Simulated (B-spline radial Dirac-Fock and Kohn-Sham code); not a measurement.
# Energy-loss ionisation edge N2 (4p1/2) of Yb

System: atomic ytterbium, configuration [Xe] 4f14 6s2. These are calculated numbers from a radial atomic solver; the model is the first Born approximation with generalised oscillator strengths from a Dirac-Hartree-Slater potential (longitudinal and transverse terms; continuum final states only, so no white lines or fine structure). The edge is taken at 388.7 eV (tabulated value).

The run's input, task.json:

```json
{"items": [{
  "Z": 70,
  "q": 0,
  "cfg": [[1, 0, 2], [2, 0, 2], [2, 1, 6], [3, 0, 2], [3, 1, 6], [3, 2, 10], [4, 0, 2], [4, 1, 6], [4, 2, 10], [4, 3, 14], [5, 0, 2], [5, 1, 6], [6, 0, 2]],
  "A": 174,
  "rrms": 5.3108,
  "do": "eels",
  "beams": [[60, 5], [60, 50], [60, 100], [80, 20], [80, 50], [100, 5], [100, 20], [120, 5], [120, 20], [120, 100], [200, 10], [200, 20], [200, 100], [300, 50]],
  "edges": {"N2": 388.7}
}]}
```

Command: `python xray2_run.py task.json out`

Edge shape dσ/dE in barn per eV:

```
E − edge (eV)  60 kV, 50 mrad  60 kV, 100 mrad  120 kV, 20 mrad
            1            14.3             19.4             6.51
            3            13.8             18.5             6.28
            6            13.5             18.3             6.08
           10            13.4             18.5             5.96
           15            13.4             19.0             5.86
           20            13.3             19.2             5.74
           30            12.5             18.5             5.41
           40            11.6             17.3             5.07
           50            10.7             16.2             4.77
           65            9.56             14.5             4.38
           80            8.71             13.2             4.08
          100            7.91             11.9             3.78
          125            7.24             10.9             3.49
          150            6.76             10.2             3.26
          200            6.05             9.29             2.86
          250            5.42             8.61             2.52
          300            4.79             7.90             2.20
```

For the first setting the maximum lies 1 eV above the edge. The intensity 300 eV above the edge is 34 % of the maximum.
